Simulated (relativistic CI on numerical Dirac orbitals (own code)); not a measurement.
## Radial parameters of No28+

Calculated at this level of theory: Dirac-Coulomb-Breit CI, orbitals from a KLI potential per configuration, QED by a radiative potential, unscaled Slater integrals (own radial code, finite nucleus).

Slater integrals F^k, G^k are unscaled and averaged over j, outside the closed core [Kr] 4d10 4f14; ζ comes from projecting the Hamiltonian with its Breit term on Σ l·s of the shell.

- 5s2.5p6.5d6: F^2(5d,5d) = 164060, F^4(5d,5d) = 113570, ζ(5d) = 67275 cm⁻¹; <r>(5d) = 0.6351, <r^2>(5d) = 0.4534 (bohr units).
- 5s2.5p6.5d5.5f: F^2(5d,5d) = 164110, F^4(5d,5d) = 113600, ζ(5d) = 67484, F^2(5d,5f) = 154410, F^4(5d,5f) = 105620, G^1(5d,5f) = 191180, G^3(5d,5f) = 122960, G^5(5d,5f) = 89987, ζ(5f) = 11119 cm⁻¹; <r>(5d) = 0.6348, <r^2>(5d) = 0.453, <r>(5f) = 0.6884, <r^2>(5f) = 0.537 (bohr units).
- 5s2.5p5.5d7: ζ(5p) = 674740, F^2(5d,5d) = 164150, F^4(5d,5d) = 113620, F^2(5p,5d) = 169530, G^1(5p,5d) = 209240, G^3(5p,5d) = 133840, ζ(5d) = 67555 cm⁻¹; <r>(5p) = 0.5785, <r^2>(5p) = 0.3751, <r>(5d) = 0.6347, <r^2>(5d) = 0.4528 (bohr units).

Q: Give the Racah parameters of the d shell in 5s2.5p6.5d6.

A: B = F²/49 − 5F⁴/441 = 2061 cm⁻¹ and C = 35F⁴/441 = 9013 cm⁻¹.

Averages of the first 10 configurations, taken without configuration mixing, which lowers the lowest level and can move excited configurations by several eV; other configurations of the list can lie among them:

```json
{"Configuration": "5s2.5p6.5d6", "Parity": "even", "States": "210", "Average energy above the lowest level (eV)": "36.8"}
{"Configuration": "5s2.5p6.5d5.5f", "Parity": "odd", "States": "3528", "Average energy above the lowest level (eV)": "212.3"}
{"Configuration": "5s2.5p5.5d7", "Parity": "odd", "States": "720", "Average energy above the lowest level (eV)": "231.1"}
{"Configuration": "5s2.5p4.5d8", "Parity": "even", "States": "675", "Average energy above the lowest level (eV)": "427.9"}
{"Configuration": "5s2.5p6.5d5.6s", "Parity": "even", "States": "504", "Average energy above the lowest level (eV)": "224.8"}
{"Configuration": "5s2.5p6.5d5.5g", "Parity": "even", "States": "4536", "Average energy above the lowest level (eV)": "373.8"}
{"Configuration": "5s.5p6.5d7", "Parity": "even", "States": "240", "Average energy above the lowest level (eV)": "408.3"}
{"Configuration": "5s2.5p6.5d5.6p", "Parity": "odd", "States": "1512", "Average energy above the lowest level (eV)": "298.2"}
{"Configuration": "5s2.5p6.5d4.5f.6s", "Parity": "odd", "States": "5880", "Average energy above the lowest level (eV)": "401.7"}
{"Configuration": "5s2.5p6.5d4.6s2", "Parity": "even", "States": "210", "Average energy above the lowest level (eV)": "416.6"}
```

Time and hardware: the calculation behind this took 4.8 s of wall time on one thread (processor not recorded).
